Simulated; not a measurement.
Input (PBE/def2-TZVP):

Input:
```yaml
crystal:
  periodic: [false, false, false]
  atoms:
    - {symbol: H, position_ang: [-0.00000000, -0.00000000, -2.22228430]}
    - {symbol: C, position_ang: [-0.00000000, -0.00000000, -1.14137802]}
    - {symbol: C, position_ang: [0.00000000, 0.00000000, 0.08705893]}
    - {symbol: C, position_ang: [0.00000000, 0.00000000, 1.42469980]}
basis:
  gaussian:
    orbitals: def2-TZVP
hamiltonian:
  xc: {name: PBE}
total_charge: 1
relax: {f_tol: 0.003, max_steps: 100}
```

Output:

```
Functional definition: PBE
integrals: 0.02 GiB planned
584 factors; their error is unknown
mean field: 0.20 GiB planned
mean field evaluation 1: about -3099.2416 eV, gradient 6.3e1 eV
mean field evaluation 2: about -3042.4220 eV, gradient 1.5e2 eV
mean field evaluation 4: about -3107.2025 eV, gradient 2.1e1 eV
mean field evaluation 8: about -3108.3477 eV, gradient 1.7e-1 eV
mean field evaluation 16: about -3108.3286 eV, gradient 2.6e-4 eV
mean field -3108.32864405 eV, -114.2289707679 hartree, gradient 1.0e-5 eV, S^2 0.000000; 0 other end points of the search recorded, 0 dependent functions left out
the calculation of the forces begins
reference -3108.32867629 eV, -114.2289719529 hartree; 9, 9 occupied and 90, 90 virtual orbitals, 584 factors
relax step   1: F+E_penalty+E_count = -3108.32864405 eV  Δ(F+E_penalty+E_count) = +0.000e0 eV  max|allowed force component| = 9.048e-1 eV/Å  Δτ_max = 0.0000 Å  (29 SCF iters, accepted)
these checks for a lower state are left out or cut short: starts, cluster_reference, orbital_swaps, neighbouring_geometries, increment
integrals: 0.02 GiB planned
584 factors; their error is unknown
mean field: 0.20 GiB planned
mean field -3108.34235001 eV, -114.2294744528 hartree, gradient 1.7e-5 eV, S^2 0.000000; 0 other end points of the search recorded, 0 dependent functions left out
the calculation of the forces begins
reference -3108.34238229 eV, -114.2294756392 hartree; 9, 9 occupied and 90, 90 virtual orbitals, 584 factors
relax step   2: F+E_penalty+E_count = -3108.34235001 eV  Δ(F+E_penalty+E_count) = -1.371e-2 eV  max|allowed force component| = 2.013e-1 eV/Å  Δτ_max = 0.0148 Å  (32 SCF iters, accepted)
these checks for a lower state are left out or cut short: starts, cluster_reference, orbital_swaps, neighbouring_geometries, increment
integrals: 0.02 GiB planned
584 factors; their error is unknown
mean field: 0.20 GiB planned
mean field evaluation 32: about -3108.3430 eV, gradient 8.7e-3 eV
mean field -3108.34295782 eV, -114.2294967895 hartree, gradient 1.8e-5 eV, S^2 0.000000; 0 other end points of the search recorded, 0 dependent functions left out
the calculation of the forces begins
reference -3108.34299013 eV, -114.2294979766 hartree; 9, 9 occupied and 90, 90 virtual orbitals, 584 factors
relax step   3: F+E_penalty+E_count = -3108.34295782 eV  Δ(F+E_penalty+E_count) = -6.078e-4 eV  max|allowed force component| = 1.746e-2 eV/Å  Δτ_max = 0.0042 Å  (31 SCF iters, accepted)
these checks for a lower state are left out or cut short: starts, cluster_reference, orbital_swaps, neighbouring_geometries, increment
integrals: 0.02 GiB planned
584 factors; their error is unknown
mean field: 0.20 GiB planned
mean field -3108.34295993 eV, -114.2294968671 hartree, gradient 1.8e-5 eV, S^2 0.000000; 0 other end points of the search recorded, 0 dependent functions left out
the calculation of the forces begins
reference -3108.34299224 eV, -114.2294980542 hartree; 9, 9 occupied and 90, 90 virtual orbitals, 584 factors
relax step   4: F+E_penalty+E_count = -3108.34295993 eV  Δ(F+E_penalty+E_count) = -2.112e-6 eV  max|allowed force component| = 1.325e-3 eV/Å  Δτ_max = 0.0002 Å  (32 SCF iters, accepted)
integrals: 0.02 GiB planned
584 factors; their error is unknown
mean field: 0.20 GiB planned
mean field evaluation 64: about -3108.3430 eV, gradient 8.9e-3 eV
mean field -3108.34295993 eV, -114.2294968671 hartree, gradient 1.8e-5 eV, S^2 0.000000; 1 other end points of the search recorded, 0 dependent functions left out
the calculation of the forces begins
reference -3108.34299224 eV, -114.2294980542 hartree; 9, 9 occupied and 90, 90 virtual orbitals, 584 factors
Total energy: -3108.34299224 eV, -114.2294980542 hartree
Atom 0 at    -0.000000    -0.000000    -2.239424 Å, force    -0.000000    -0.000000     0.000513 eV/Å
Atom 1 at     0.000000    -0.000000    -1.149281 Å, force     0.000000    -0.000000     0.000111 eV/Å
Atom 2 at     0.000000     0.000000     0.092931 Å, force     0.000000    -0.000000    -0.001325 eV/Å
Atom 3 at    -0.000000    -0.000000     1.443870 Å, force    -0.000000     0.000000     0.000701 eV/Å
Dipole moment:    -0.000000     0.000000    -0.643820 e Å
```

It need not be the lowest isomer of its formula.
